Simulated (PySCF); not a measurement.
Mean harmonic wavenumber (cm⁻¹) of eight halogen compounds: PBE-D3(BJ) beside B3LYP-D3(BJ), computed with PySCF for isolated molecules in the bases named; differences from unrounded values. The eight are the first of their class met in an unordered collection, after screening for sound electronic states; none was chosen by its value. Each level has its own optimised geometry.

```csv
molecule,basis,B3LYP-D3(BJ)
"5-fluorocyclopenta-1,3-diene (C5H5F), SMILES FC1C=CC=C1",def2-SVP,1381
"C₄H₂ClF, SMILES C(/C=C(/Cl)F)#C",def2-SVP,1092
"C4H4Cl2, SMILES C(=CC)=C(Cl)Cl",def2-SVP,1206
"C5H4F2, SMILES FC1=C(F)CC=C1",def2-SVP,1252
"(Z)-1-chloro-1,2-difluoroprop-1-ene (C₃H₃ClF₂), SMILES C/C(F)=C(\F)Cl",def2-SVP,1158
"(Z)-2-chloro-3-fluorobut-2-ene (C4H6ClF), SMILES C(=C(/F)C)(/Cl)C",def2-SVP,1330
"C3H2F4, SMILES FC(F)(C(F)=C)F",def2-SVP,1039
"4,4-dichlorobut-1-yne (C₄H₄Cl₂), SMILES C(C(Cl)Cl)C#C",def2-SVP,1221
```

Problem. Estimate the PBE-D3(BJ) values and say how PBE-D3(BJ) differs from B3LYP-D3(BJ) over the set. (An estimate is asked for; the answer gives what the named calculation found.)

Solution. 
| molecule | PBE-D3(BJ) | difference |
|---|---|---|
| 5-fluorocyclopenta-1,3-diene (C5H5F), SMILES FC1C=CC=C1 | 1342 | -40 |
| C₄H₂ClF, SMILES C(/C=C(/Cl)F)#C | 1058 | -34 |
| C4H4Cl2, SMILES C(=CC)=C(Cl)Cl | 1174 | -33 |
| C5H4F2, SMILES FC1=C(F)CC=C1 | 1216 | -35 |
| (Z)-1-chloro-1,2-difluoroprop-1-ene (C₃H₃ClF₂), SMILES C/C(F)=C(\F)Cl | 1126 | -32 |
| (Z)-2-chloro-3-fluorobut-2-ene (C4H6ClF), SMILES C(=C(/F)C)(/Cl)C | 1294 | -36 |
| C3H2F4, SMILES FC(F)(C(F)=C)F | 1005 | -33 |
| 4,4-dichlorobut-1-yne (C₄H₄Cl₂), SMILES C(C(Cl)Cl)C#C | 1183 | -37 |
PBE-D3(BJ) lies below B3LYP-D3(BJ) in 8 and above it in 0 of the eight; the mean signed difference is -35 and the largest -40 cm⁻¹.
